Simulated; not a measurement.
Consider the substitution at a C–Si bond: `C[SiH2][SiH](C)F` + `[Cl][Hf]([Cl])([Cl])[SeH]` → `C[Se][Hf]([Cl])([Cl])[Cl]` + `C[SiH2][SiH2]F`.

Calculated with an electronic-structure code (gas phase, PBE0-D4/def2-TZVP geometries, no zero-point term in ΔE). CBS: MP2 limit from def2 TZ/QZ plus the TZ coupled-cluster correction, frozen cores. def2 core potentials past Kr. For Hf, Se outer-core shells are correlated without core-valence functions, which leaves a few kJ/mol of doubt a bond. Scalar relativity is left out up to krypton. Each species was taken in one conformer, which may not be the lowest.

| species | HF/def2-SVP energy (Eh) |
| --- | --- |
| `C[SiH2][SiH](C)F` | -758.03389 |
| `[Cl][Hf]([Cl])([Cl])[SeH]` | -3825.97238 |
| `C[Se][Hf]([Cl])([Cl])[Cl]` | -3864.96967 |
| `C[SiH2][SiH2]F` | -719.01168 |

Task: Work out ΔE.

Result: ΔE = (-3864.96967) + (-719.01168) − (-758.03389) − (-3825.97238) = 0.02492 Eh = +0.68 eV. CCSD(T)/CBS gives +0.56 eV.

Largest T1 diagnostic among the species: 0.014.

In def2-TZVPP, CCSD(T) changes the Hartree–Fock value by −0.11 eV (the triples alone add −0.03 eV) and MP2 changes it by −0.14 eV. At CCSD(T), def2-SVP lies +0.04 eV from the extrapolated value and def2-TZVPP −0.02 eV. Leaving LDA and LC-ωPBE aside and taking each functional with its dispersion term where it has one, the values, not all of them listed here, spread over 0.09 eV, from BLYP-D4 to B97M-V.

Wall-clock times of runs on species here (6 to 14 atoms): BLYP-D4/def2-TZVPP single point (4 runs), 1.2 to 38 s each on 2 to 4 threads; CCSD(T)/def2-TZVPP single point (4 runs), 68 s to 5.1 min each on 2 to 4 threads, plus one NVIDIA H100 GPU for one of the runs. They ran on various AMD EPYC and Arm Neoverse processors (where recorded). Some hosts and some GPUs were shared, and the program was a development build.
